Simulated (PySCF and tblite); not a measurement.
Results of a calculation; reference values are marked as such.
C7H11F3, numbered as in [F:1][C:2]([F:3])([F:4])[CH:5]1[CH2:6][CH2:7][CH2:8][CH2:9][CH2:10]1.

The ensemble was built from 90 distance-geometry starts (ETKDG and KDG, MMFF94s, GFN2-xTB) and rests on PBE0-D3(BJ)/def2-SVP geometries. Energies: PBE0-D3(BJ)/def2-SVPD, with GFN2-xTB thermal terms (modes under about 100 cm⁻¹ blended into free rotors). Symmetry numbers and mirror images are counted. Conformers within 4 kcal/mol (GFN2-xTB free energy) were kept, 5 at most. Run with PySCF (density fitting) and tblite.

Rotational constants are equilibrium values for the commonest isotopes; dipoles come from the energy level named.

The 6-ring runs over atoms 5–6–7–8–9–10.

```
conformer                                       shape  symmetry  weight %
        1  6-ring chair (all substituents equatorial)        Cs      98.4
        2                     6-ring chair (C2 axial)        Cs       1.6
```

Sets of constants, in random order:

```tsv
set	A (MHz)	B (MHz)	C (MHz)	abs μa (D)	abs μb (D)	abs μc (D)
P	2483	876	760	2.66	0.00	0.40
Q	2209	1054	929	2.09	0.01	1.26
```

Q: Match each set to its conformer.

A: P is conformer 1, Q is conformer 2.

Cost: the run behind this (21 atoms in its input) took 3 min of wall time on one thread of Arm Neoverse V1. The host was shared with other jobs.
